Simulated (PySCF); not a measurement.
Isomers of C5H14Si2.

All values: PBE0/pcSseg-1 (PySCF) at GFN2-xTB geometries, gas phase, one conformer each.

Question: Rank by LUMO energy, lowest first.
A. `[CH3:1][SiH2:2][C@@H:3]1[CH2:4][SiH2:5][C@@H:6]1[CH3:7]` with C1–Si2–C3–C4 -175°, Si2–C3–C4–Si5 -147°, C3–C4–Si5–C6 14°, C4–Si5–C6–C7 103°, Si2–C3–C6–Si5 143°
B. `C=C([SiH3])[Si](C)(C)C`
C. `[CH3:1][CH2:2][CH2:3]/[C:4]([SiH3:5])=[CH:6]\[SiH3:7]` with C1–C2–C3–C4 -64°, C2–C3–C4–Si5 -63°
D. `[CH2:1]=[C:2]([CH3:3])[Si:4]([CH3:5])([CH3:6])[SiH3:7]` with C1–C2–Si4–C5 -141°

Answer: C (-0.83 eV), B (-0.45 eV), D (-0.19 eV), A (0.23 eV).

Question: Rank by the lowest IAO charge on any atom, highest value first.
A. `[CH3:1][CH2:2][CH2:3]/[C:4]([SiH3:5])=[CH:6]\[SiH3:7]` with C1–C2–C3–C4 -64°, C2–C3–C4–Si5 -63°
B. `[CH2:1]=[C:2]([CH3:3])[Si:4]([CH3:5])([CH3:6])[SiH3:7]` with C1–C2–Si4–C5 -141°
C. `C=C([SiH3])[Si](C)(C)C`

Answer: A (-0.427 e), B (-0.705 e), C (-0.721 e).

Question: Rank by HOMO–LUMO gap, lowest first.
A. `[CH3:1][SiH2:2][C@@H:3]1[CH2:4][SiH2:5][C@@H:6]1[CH3:7]` with C1–Si2–C3–C4 -175°, Si2–C3–C4–Si5 -147°, C3–C4–Si5–C6 14°, C4–Si5–C6–C7 103°, Si2–C3–C6–Si5 143°
B. `[CH2:1]=[C:2]([CH3:3])[Si:4]([CH3:5])([CH3:6])[SiH3:7]` with C1–C2–Si4–C5 -141°
C. `C=C([SiH3])[Si](C)(C)C`
D. `[CH3:1][CH2:2][CH2:3]/[C:4]([SiH3:5])=[CH:6]\[SiH3:7]` with C1–C2–C3–C4 -64°, C2–C3–C4–Si5 -63°

Answer: D (6.75 eV), B (7.08 eV), C (7.33 eV), A (7.50 eV).

All values together:

```tsv
SMILES	μ (D)	HOMO (eV)	LUMO (eV)	lowest IAO charge (e)	highest IAO charge (e)	lowest Hirshfeld charge (e)	highest Hirshfeld charge (e)
C=C([SiH3])[Si](C)(C)C	0.75	-7.78	-0.45	-0.721 (C)	+1.063 (Si)	-0.218 (C)	+0.403 (Si)
C[SiH2][C@@H]1C[SiH2][C@@H]1C	0.62	-7.26	0.23	-0.715 (C)	+0.746 (Si)	-0.214 (C)	+0.342 (Si)
CCC/C([SiH3])=C\[SiH3]	0.66	-7.58	-0.83	-0.427 (C)	+0.580 (Si)	-0.141 (C)	+0.306 (Si)
C=C(C)[Si](C)(C)[SiH3]	0.92	-7.27	-0.19	-0.705 (C)	+0.777 (Si)	-0.214 (C)	+0.316 (Si)
```

Conformers: `[CH3:1][SiH2:2][C@@H:3]1[CH2:4][SiH2:5][C@@H:6]1[CH3:7]` with C1–Si2–C3–C4 -175°, Si2–C3–C4–Si5 -147°, C3–C4–Si5–C6 14°, C4–Si5–C6–C7 103°, Si2–C3–C6–Si5 143°; `[CH3:1][CH2:2][CH2:3]/[C:4]([SiH3:5])=[CH:6]\[SiH3:7]` with C1–C2–C3–C4 -64°, C2–C3–C4–Si5 -63°; `[CH2:1]=[C:2]([CH3:3])[Si:4]([CH3:5])([CH3:6])[SiH3:7]` with C1–C2–Si4–C5 -141°.

Cost: 4 timed runs behind this (PBE0/pcSseg-1 NMR shielding; inputs of 21 atoms) needed 57 to 71 s of wall time each, on one thread of Arm Neoverse N1. The hosts were shared with other jobs.
